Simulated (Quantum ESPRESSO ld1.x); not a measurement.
ld1.x (Quantum ESPRESSO 7.5) input

```
 &input
    atom='Md',
    iswitch=1,
    rel=1,
    dft='BLYP',
    config='[Rn] 5f12',
    verbosity='high',
    prefix='ld1',
    max_out_wfc=37,
    file_charge='ld1.rho',
 /
```

Command: `OMP_NUM_THREADS=1 ld1.x < ld1.in > ld1.out`

Output:

```
     Program LD1 v.7.5 starts

     --------------------------- All-electron run ----------------------------

     scalar relativistic calculation

     atomic number is101.00
     dft =BLYP   lsd =0 sic =0 latt =0  beta=0.20 tr2=1.0E-14
     Exchange-correlation= BLYP
                           (   1   3   1   3   0   0   0)
     mesh =2153 r(mesh) =  99.57185 a.u. xmin = -8.00 dx = 0.00800
     1 Ry =  13.60569312 eV, c = 137.03599908

     n l     nl                  e(Ry)          e(Ha)          e(eV)
     1 0     1S 1( 2.00)  -10784.857065767   -5392.428532884-146735.4556122
     2 0     2S 1( 2.00)   -2094.291602381   -1047.145801190 -28494.2888521
     2 1     2P 1( 6.00)   -1670.510425730    -835.255212865 -22728.4522112
     3 0     3S 1( 2.00)    -545.510092751    -272.755046376  -7422.0429175
     3 1     3P 1( 6.00)    -430.512478158    -215.256239079  -5857.4206634
     4 0     4S 1( 2.00)    -147.766490813     -73.883245407  -2010.4655279
     4 1     4P 1( 6.00)    -110.424676385     -55.212338193  -1502.4042601
     3 2     3D 1(10.00)    -346.002464023    -173.001232012  -4707.6033453
     5 0     5S 1( 2.00)     -35.787206025     -17.893603013   -486.9097429
     5 1     5P 1( 6.00)     -23.779830460     -11.889915230   -323.5410758
     4 2     4D 1(10.00)     -78.224411127     -39.112205563  -1064.2973325
     6 0     6S 1( 2.00)      -6.747817251      -3.373908625    -91.8087308
     5 2     5D 1(10.00)     -12.689607537      -6.344803769   -172.6509060
     4 3     4F 1(14.00)     -45.866469458     -22.933234729   -624.0451081
     6 1     6P 1( 6.00)      -3.946492934      -1.973246467    -53.6947718
     5 3     5F 1(12.00)      -2.613964419      -1.306982210    -35.5647977

     final scf error:  4.7E-15 reached in  30 iterations

     Etot =  -71307.403129 Ry,  -35653.701564 Ha, -970186.644367 eV

     Ekin =   88191.445439 Ry,   44095.722720 Ha, 1199905.742721 eV
     Encl = -184319.391694 Ry,  -92159.695847 Ha,-2507793.080003 eV
     Eh   =   25944.314653 Ry,   12972.157326 Ha,  352990.383450 eV
     Exc  =   -1123.771527 Ry,    -561.885763 Ha,  -15289.690536 eV

     normalization and overlap integrals

     s(1S/1S) =  1.000000  <r> =   0.0118  <r2> =    0.0002  r(max) =   0.0067
     s(1S/2S) = -0.069135
     s(1S/3S) = -0.029918
     s(1S/4S) = -0.015383
     s(1S/5S) = -0.008044
     s(1S/6S) = -0.003619
     s(2S/2S) =  1.000000  <r> =   0.0494  <r2> =    0.0029  r(max) =   0.0415
     s(2S/3S) = -0.020135
     s(2S/4S) = -0.009828
     s(2S/5S) = -0.005073
     s(2S/6S) = -0.002275
     s(2P/2P) =  1.000000  <r> =   0.0475  <r2> =    0.0028  r(max) =   0.0365
     s(2P/3P) = -0.014623
     s(2P/4P) = -0.006839
     s(2P/5P) = -0.003392
     s(2P/6P) = -0.001324
     s(3S/3S) =  1.000000  <r> =   0.1278  <r2> =    0.0188  r(max) =   0.1182
     s(3S/4S) = -0.007381
     s(3S/5S) = -0.003648
     s(3S/6S) = -0.001620
     s(3P/3P) =  1.000000  <r> =   0.1346  <r2> =    0.0211  r(max) =   0.1240
     s(3P/4P) = -0.005907
     s(3P/5P) = -0.002805
     s(3P/6P) = -0.001085
     s(4S/4S) =  1.000000  <r> =   0.2743  <r2> =    0.0849  r(max) =   0.2631
     s(4S/5S) = -0.002729
     s(4S/6S) = -0.001176
     s(4P/4P) =  1.000000  <r> =   0.3003  <r2> =    0.1023  r(max) =   0.2850
     s(4P/5P) = -0.002157
     s(4P/6P) = -0.000812
     s(3D/3D) =  1.000000  <r> =   0.1231  <r2> =    0.0177  r(max) =   0.1016
     s(3D/4D) = -0.004333
     s(3D/5D) = -0.001844
     s(5S/5S) =  1.000000  <r> =   0.5549  <r2> =    0.3442  r(max) =   0.5320
     s(5S/6S) = -0.000818
     s(5P/5P) =  1.000000  <r> =   0.6316  <r2> =    0.4477  r(max) =   0.5998
     s(5P/6P) = -0.000556
     s(4D/4D) =  1.000000  <r> =   0.3102  <r2> =    0.1106  r(max) =   0.2873
     s(4D/5D) = -0.001599
     s(6S/6S) =  1.000000  <r> =   1.2128  <r2> =    1.6428  r(max) =   1.1106
     s(5D/5D) =  1.000000  <r> =   0.7280  <r2> =    0.6016  r(max) =   0.6656
     s(4F/4F) =  1.000000  <r> =   0.2995  <r2> =    0.1041  r(max) =   0.2448
     s(4F/5F) = -0.000875
     s(6P/6P) =  1.000000  <r> =   1.5301  <r2> =    2.6311  r(max) =   1.3565
     s(5F/5F) =  1.000000  <r> =   1.0341  <r2> =    1.2951  r(max) =   0.8000

     ------------------------ End of All-electron run ------------------------
```

Run on one thread of a shared host, so times are rough (Intel(R) Xeon(R) Processor @ 2.60GHz): 0.74 s of CPU time, 0.78 s wall, 30 iterations on 2153 mesh points.
